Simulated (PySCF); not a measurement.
Structure problem from calculated spectra and properties.

Formula: CH12Si4.

* Rotational structure: rotational constants A, B, C: 3.288, 0.803, 0.691 GHz [PBE0-D3(BJ)/def2-SVP]
* XPS: Si2p3/2 106.0, Si2p3/2 106.0, Si2p3/2 106.3, Si2p3/2 106.4, C1s 290.2, Si1s 1845.7, Si1s 1845.7, Si1s 1846.0, Si1s 1846.1 eV [ΔSCF SCAN, pcX-2 on the ionised atom, pcseg-1 elsewhere, spin-free X2C, 2p3/2 from a spin–orbit splitting computed afterwards within the 2p shell]
* Valence photoelectron: vertical ionisation energy: 9.08 eV [ΔSCF PBE0/def2-SVPD]
* 1H NMR: chemical shifts (computed TMS as zero) by class: 3.89 (1 H), 3.65 (3 H), 3.59 (3 H), 3.38 (1 H), 3.35 (1 H), 0.35 (3 H) ppm [GIAO PBE0/pcSseg-1]
* UV, first state: lowest singlet excitation: 6.10 eV (203 nm, f = 0.265) [TDDFT PBE0/def2-SVPD]
* Triplet: lowest triplet excitation (Tamm–Dancoff): 5.23 eV [TDA PBE0/def2-SVPD]
* UV, strongest line: among the 10 lowest singlet transitions: S2 at 6.37 eV (195 nm, f = 0.267) [TDDFT PBE0/def2-SVPD]
* 13C NMR: chemical shifts (computed TMS as zero) by class: -8.5 (1 C) ppm [GIAO PBE0/pcSseg-1]

The electronic properties come from PySCF, for the isolated species, density fitting. Levels stand in brackets. One conformer (not necessarily the lowest) at the PBE0-D3(BJ)/def2-SVP geometry, without solvent, vibrations or thermal averaging. NMR values are class means; diastereotopic atoms form classes of their own.

Problem. What is the compound? Reason from the data.

Solution. Numbering: `[CH3:1][Si@H:2]([SiH3:3])[SiH2:4][SiH3:5]`. Its formula, CH12Si4, gives 0 degrees of unsaturation, so no ring and no π bond. The one carbon: Si-methyl carbon [C1] (-8.5 ppm). Hydrogen classes from least to most shielded: 1 H on an SiH silicon, Si2 (3.89 ppm), 3 H on an SiH3 silicon, Si5 (3.65 ppm), 3 H on an SiH3 silicon, Si3 (3.59 ppm), 1 H on an SiH2 silicon, Si4 (3.38 ppm), 1 H on an SiH2 silicon, Si4 (3.35 ppm), 3 H on an Si-methyl carbon, C1 (0.35 ppm). The core levels belong to: Si2p3/2 106.0 eV, SiH silicon [Si2]; Si2p3/2 106.0 eV, SiH2 silicon [Si4]; Si2p3/2 106.3 eV, SiH3 silicon [Si3]; Si2p3/2 106.4 eV, SiH3 silicon [Si5]; C1s 290.2 eV, Si-methyl carbon [C1]; Si1s 1845.7 eV, SiH silicon [Si2]; Si1s 1845.7 eV, SiH2 silicon [Si4]; Si1s 1846.0 eV, SiH3 silicon [Si3]; Si1s 1846.1 eV, SiH3 silicon [Si5]. S1 is mainly HOMO→LUMO (weight 0.79); the largest Löwdin shares of the orbital it empties are 0.24 on the SiH silicon, 0.23 on the SiH2 silicon, 0.17 on an SiH3 silicon and 0.14 on an SiH3 silicon, of the orbital it fills 0.19 on the SiH silicon, 0.18 on the SiH2 silicon, 0.16 on an SiH3 silicon and 0.15 on an SiH3 silicon. The optimised geometry has point group C1 and is an asymmetric top. Structure: `C[Si@H]([SiH3])[SiH2][SiH3]`. Computed isomers that give other values at the same levels: `C[SiH2][SiH]([SiH3])[SiH3]` (core binding energies: Si2p3/2 105.8, Si2p3/2 106.2, Si2p3/2 106.4 (×2), C1s 290.2, Si1s 1845.4, Si1s 1845.9, Si1s 1846.1 (×2) eV); `C[SiH2][SiH2][SiH2][SiH3]` (1H chemical shifts (computed TMS as zero) by class: 4.02 (2 H), 3.62 (3 H), 3.55 (2 H), 3.46 (2 H), 0.31 (3 H) ppm); `[SiH3]C[SiH2][SiH2][SiH3]` (13C chemical shifts (computed TMS as zero) by class: -15.6 (1 C) ppm). The assignments are read from this structure; whether some other isomer fits the data as well wasn't checked. The mirror image fits equally.

Conformer computed: `[CH3:1][Si@H:2]([SiH3:3])[SiH2:4][SiH3:5]`: C1–Si2–Si4–Si5 -59°.

Timing: 7 timed runs behind this (inputs of 17 atoms) took 60 s to 5.5 min of wall time each (median 2.9 min), on one thread of Intel Xeon at 2.5 GHz. Among them: PBE0/pcSseg-1 NMR shielding (3 runs), 60 to 62 s each; PBE0-D3(BJ)/def2-SVP geometry optimisation, 5.5 min; TDDFT PBE0/def2-SVPD, 5.5 min. The times give a sense of scale, and aren't a controlled comparison. The hosts were shared with other jobs, which can slow a run.
